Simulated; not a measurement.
Species: Th II. Configuration: [Rn] 6d1 7s1.5 7p0.5 (fractional occupations, a model configuration).

All-electron calculation, scalar-relativistic Kohn-Sham, PBEsol, spin-polarised, spherical densities, point nucleus; open shells are filled with parallel spins first (spin-orbit coupling, left out, can overturn this in heavy ions). Program: a radial shooting solver on a logarithmic mesh with Libxc functionals.

Energy parts (hartree):
| part | energy |
|---|---|
| total | -26440.7592 |
| kinetic | 30854.9188 |
| electron-nucleus | -66695.8837 |
| Hartree | 9846.8764 |
| exchange-correlation | -446.6706 |

Orbitals (lengths in bohr, moments of r in powers of bohr; r(max) is where P^2 peaks):
\begin{tabular}{lrrrr}
orbital & occ. & eigenvalue (hartree) & r(max) & <1/r> \\ \hline
1s up & 1 & -4043.755 & 0.008439 & 118.3 \\
1s down & 1 & -4043.755 & 0.008439 & 118.3 \\
2s up & 1 & -750.1015 & 0.04992 & 27.84 \\
2s down & 1 & -750.1008 & 0.04992 & 27.84 \\
2p up & 3 & -627.5189 & 0.04244 & 23.48 \\
2p down & 3 & -627.5183 & 0.04244 & 23.48 \\
3s up & 1 & -188.2187 & 0.1412 & 10.28 \\
3s down & 1 & -188.2183 & 0.1412 & 10.28 \\
3p up & 3 & -154.0132 & 0.1435 & 9.042 \\
3p down & 3 & -154.0127 & 0.1435 & 9.042 \\
3d up & 5 & -123.4074 & 0.1171 & 8.412 \\
3d down & 5 & -123.4068 & 0.1171 & 8.412 \\
4s up & 1 & -47.53454 & 0.3148 & 4.474 \\
4s down & 1 & -47.53379 & 0.3148 & 4.474 \\
4p up & 3 & -36.35614 & 0.3356 & 3.952 \\
4p down & 3 & -36.35539 & 0.3356 & 3.952 \\
4d up & 5 & -24.79190 & 0.3391 & 3.569 \\
4d down & 5 & -24.79102 & 0.3391 & 3.569 \\
4f up & 7 & -12.40760 & 0.2961 & 3.221 \\
4f down & 7 & -12.40666 & 0.2961 & 3.221 \\
5s up & 1 & -10.70963 & 0.6594 & 1.997 \\
5s down & 1 & -10.70728 & 0.6594 & 1.997 \\
5p up & 3 & -7.30109 & 0.7326 & 1.725 \\
5p down & 3 & -7.29877 & 0.7326 & 1.725 \\
5d up & 5 & -3.63988 & 0.8343 & 1.421 \\
5d down & 5 & -3.63729 & 0.8343 & 1.421 \\
6s up & 1 & -1.98949 & 1.410 & 0.8586 \\
6s down & 1 & -1.97956 & 1.409 & 0.8616 \\
6p up & 3 & -1.15532 & 1.674 & 0.6923 \\
6p down & 3 & -1.13761 & 1.669 & 0.6977 \\
7s up & 1 & -0.40180 & 3.331 & 0.3432 \\
6d up & 1 & -0.38247 & 2.352 & 0.4487 \\
7s down & 0.5 & -0.36284 & 3.321 & 0.3412 \\
6d down & 0 & -0.34884 & 2.317 & 0.4554 \\
7p up & 0.5 & -0.24073 & 4.244 & 0.2662 \\
7p down & 0 & -0.20779 & 4.310 & 0.2570 \\
\end{tabular}

The highest occupied level is 7p up at -6.551 eV. The configuration is held as typed, so some empty levels lie below it. Spin moment in Bohr magnetons: 2. The density falls to 0.001 e/bohr^3 at r = 5.20 bohr.

Timing: the run behind this took 0.4 s of wall time on one thread (processor not recorded).
